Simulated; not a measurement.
Computed with an electronic-structure code on PBE0-D4/def2-TZVP structures; ΔE is electronic, products minus reactants. CCSD(T)/CBS is the MP2 limit (def2-TZVPP, def2-QZVPP) plus CCSD(T) − MP2 in def2-TZVPP, frozen cores. Functionals use def2-TZVPP. HSE06 is defined as in plane-wave codes. def2 core potentials past Kr. For In outer-core shells are correlated without core-valence functions, which leaves a few kJ/mol of doubt a bond. One conformer a species, not always the lowest.

Reaction (redistribution): `B[SiH](F)OC` + `C[O][InH2]` → `B[SiH2]F` + `C[O][InH][O]C`

`B[SiH](F)OC`:

```xyz
11

B     1.567    1.743    0.233
Si   -0.181    0.756    0.353
F    -1.346    1.651   -0.293
O     0.061   -0.611   -0.503
C    -0.748   -1.767   -0.465
H     2.292    1.885    1.173
H     1.924    2.191   -0.816
H    -0.697    0.392    1.701
H    -0.123   -2.636   -0.676
H    -1.533   -1.705   -1.224
H    -1.216   -1.900    0.517
```

`C[O][InH2]`:

Cartesian coordinates in Å:
```
C 0.569 0.877 -0.753
O 0.108 -0.441 -0.687
In -0.749 -1.232 0.921
H 1.643 0.895 -0.979
H 0.421 1.446 0.178
H 0.055 1.423 -1.555
H -0.855 -0.112 2.213
H -1.192 -2.856 0.661
```

`B[SiH2]F`:

Z-matrix (Å, degrees):
```
Si
F 1 1.607
B 1 2.000 2 113.6
H 1 1.490 2 107.3 3 -121.7
H 1 1.490 2 107.3 3 121.8
H 3 1.197 1 118.1 2 179.8
H 3 1.194 1 124.1 2 -0.2
```

`C[O][InH][O]C`:

Z-matrix (Å, degrees):
```
C
O 1 1.408
H 1 1.096 2 109.4
H 1 1.097 2 110.1 3 -118.2
H 1 1.096 2 113.5 3 120.7
In 2 1.966 1 122.1 3 -128.7
O 6 1.981 2 106.9 1 1.2
H 6 1.691 2 127.1 1 -179.3
C 7 1.400 6 124.6 2 179.8
H 9 1.100 7 114.1 6 -1.9
H 9 1.097 7 110.2 6 -122.5
H 9 1.097 7 110.3 6 118.9
```

| level | ΔE (kJ/mol) | difference from CCSD(T)/CBS |
| --- | --- | --- |
| LDA (SPW92) | 89.4 | 9.6 |
| r2SCAN-D4 | 83.7 | 3.9 |
| B97M-V | 91.3 | 11.5 |
| revPBE | 73.4 | -6.4 |
| PBE0 | 85.5 | 5.7 |
| HSE06 | 85.3 | 5.5 |
| LC-ωPBE | 87.0 | 7.2 |
| HF/def2-TZVPP | 98.2 | 18.4 |
| CCSD/def2-TZVPP | 88.0 | 8.2 |
| CCSD/CBS(def2) | 83.0 | 3.2 |
| CCSD(T)/CBS | 79.8 | 0 |

Largest T1 diagnostic among the species: 0.017.

From PBE to PBE0 (25 % exact exchange), in def2-TZVPP and without D4, ΔE moves by +8.6 kJ/mol. Leaving LDA and LC-ωPBE aside and taking each functional with its dispersion term where it has one, the values, not all of them listed here, spread over 16.1 kJ/mol, from PBE-D4 to BHLYP-D4. LDA lies +12.5 kJ/mol from PBE without D4. In def2-TZVPP, CCSD(T) changes the Hartree–Fock value by −13.4 kJ/mol (the triples alone add −3.2 kJ/mol) and MP2 changes it by −14.2 kJ/mol.

CCSD(T)/CBS has its own doubt, a few kJ/mol and more with outer-core shells, so smaller differences from it don't rank the levels.

Wall-clock times of runs on species here (7 to 12 atoms): PBE-D4/def2-TZVPP single point (4 runs), 1.1 to 3.1 s each; PBE0-D4/def2-TZVPP single point (4 runs), 1.1 to 3.5 s each; r2SCAN-D4/def2-TZVPP single point (4 runs), 1.8 to 6 s each; B97M-V/def2-TZVPP single point (4 runs), 3.2 to 11 s each; PBE0-D4/def2-TZVP relaxation (4 runs), 6.5 s to 2.6 min each; PBE0-D4/def2-TZVP vibrational analysis (4 runs), 31 s to 3.9 min each. They ran on 2 to 4 threads of various Arm Neoverse and Intel Xeon processors (where recorded). Some hosts were shared with other jobs. The program was a development build.
